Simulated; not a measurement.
Reactions of FGeH6NSi (`[NH2][GeH2][SiH2]F`).

Isolated molecules relaxed with PBE0-D4/def2-TZVP; ΔE leaves out vibrations. CBS: MP2 limit from def2 TZ/QZ plus the TZ coupled-cluster correction, frozen cores. This one scheme is used for every species, atoms too. Functionals use def2-TZVPP. No spin–orbit coupling; open shells (•) take unrestricted orbitals. Spin–orbit coupling would lower the free atoms: a little for F, Si; clearly for Ge. For Ge outer-core shells are correlated without core-valence functions, so the limit isn't a true one: a few kJ/mol of doubt a bond, and 10 to 20 or more in all where bonds break to atoms. Scalar relativity is left out up to krypton. Each species was taken in one conformer, which may not be the lowest.

| reaction | ωB97X-V (kJ/mol) | CCSD/CBS(def2) (kJ/mol) | MP2/CBS(def2) (kJ/mol) | HF/CBS(def2) (kJ/mol) |
| --- | --- | --- | --- | --- |
| `[NH2][GeH2][SiH2]F` + `[NH2][GeH2][OH]` → `[NH2][GeH2][O][GeH2][NH2]` + `F[SiH3]` | -63 | -61 | -68 | -77 |
| `[NH2][GeH2][SiH2]F` + `N[SiH](O)Cl` → `[NH2][GeH2][O][SiH](N)Cl` + `F[SiH3]` | -64 | -62 | -68 | -79 |
| `[NH2][GeH2][SiH2]F` + `O[SiH](F)[SiH3]` → `F[SiH2][GeH3]` + `N[SiH2][SiH](O)F` | -46 | -46 | -47 | -40 |
| `[NH2][GeH2][SiH2]F` + NH₃ → `[NH2][GeH2][NH2]` + `F[SiH3]` | -10 | -11 | -15 | -28 |
| `[NH2][GeH2][SiH2]F` + `ClB1CO[SiH2]1` → `F[SiH2]B1CO[SiH2]1` + `[NH2][GeH2][Cl]` | 18 | 19 | 23 | 5 |
| `[NH2][GeH2][SiH2]F` → F• + Ge• + 6 H• + N• + Si• | 3152 | 3105 | 3157 | 2238 |
| `[NH2][GeH2][SiH2]F` + `O[SiH2]S[SiH3]` → `[NH2][GeH2][SiH2]O` + `F[SiH2]S[SiH3]` | -5 | -3 | -6 | 10 |
| `[NH2][GeH2][SiH2]F` + `N[SiH2][O][GeH2][NH2]` → `[NH2][GeH2][O][GeH2][NH2]` + `N[SiH2][SiH2]F` | 82 | 88 | 89 | 90 |
| `[NH2][GeH2][SiH2]F` + `N[SiH](O)F` → `O[SiH](F)N[SiH2]F` + `[NH2][GeH3]` | -72 | -74 | -78 | -87 |
| `[NH2][GeH2][SiH2]F` + H₂ → `[NH2][GeH3]` + `F[SiH3]` | -18 | -20 | -14 | -48 |

(1) Give the CCSD(T)/CBS values in the same order. (Best estimate.)

Largest T1 diagnostic: 0.013, for `ClB1CO[SiH2]1`.

Results:

(1) The program gave: -62, -62, -46, -10, 21, 3144, -5, 86, -74, -15 kJ/mol.

Wall-clock times of runs on species here (2 to 13 atoms): PBE0-D4/def2-TZVPP single point (23 runs), 0.05 to 9.5 s each on 2 to 4 threads, plus one NVIDIA H100 GPU for 4 of the runs; wB97X-V/def2-TZVPP single point (23 runs), 0.15 to 16 s each on 2 to 4 threads, plus one NVIDIA H100 GPU for 4 of the runs; CCSD(T)/def2-TZVPP single point (23 runs), 0.1 s to 4.7 min each on 2 to 4 threads, plus one NVIDIA H100 GPU for 6 of the runs; PBE0-D4/def2-TZVP vibrational analysis (14 runs), 0.15 s to 8.5 min each on 2 to 4 threads. They ran on various AMD EPYC and Arm Neoverse processors (where recorded). Some hosts and some GPUs were shared with other jobs. The program was a development build.
